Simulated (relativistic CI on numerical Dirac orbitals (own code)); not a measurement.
# Th XXXVI: sensitivity of the levels to the model

Base calculation: Dirac-Coulomb-Breit CI, KLI orbitals optimised for each configuration, QED by a radiative potential, unscaled Slater integrals.

Configuration list (outside the closed core [Ar] 3d10): 4s2.4p6.4d10.4f9, 4s2.4p6.4d9.4f10, 4s2.4p6.4d10.4f7.5s2, 4s2.4p5.4d10.4f10, 4s.4p6.4d10.4f10, 4p6.4d10.4f11, 4p6.4d10.4f10.5s. Levels of other configurations are missing.

Variants: (1) Breit term removed; (2) only the first configuration. Shifts of the energy above 4s2.4p6.4d10.4f9 6H°_15/2, in cm⁻¹, for the lowest level and the first level of each name with at least 55 % of one term (blank where a level changes its place among those of its configuration and J or its character, or is not in the variant):

```csv
Level,Base,Δ(1),Δ(2)
4s2.4p6.4d10.4f9 6H°_15/2,0.0,0.0,0.0
4s2.4p6.4d10.4f9 6H°_13/2,67213.7,+1953.8,-150.9
4s2.4p6.4d10.4f9 4M°_21/2,113354.4,+7422.1,-74.5
4s2.4p6.4d10.4f9 4M°_19/2,192371.7,+8966.7,-121.3
4s2.4p6.4d10.4f9 4P°_1/2,201584.0,+1957.7,+835.0
```

At this charge energies of transitions that change n are usually good to better than 1 %, and those within a shell (Δn = 0) to a few per cent. Terms inside the open d or f shell come out 10 to 20 % too wide with unscaled integrals.

Ionisation energy from the two ground configurations alone: base 1466.45 eV. The NIST ASD value (theoretical) is 1460 eV.

LS names give the leading component of a level, which can be under half, so a name can repeat, a term be missing and a line seem to break the LS rules.

Time and hardware: 3 timed runs behind this needed 0.2 to 1.6 s of wall time each, on one thread (processor not recorded).
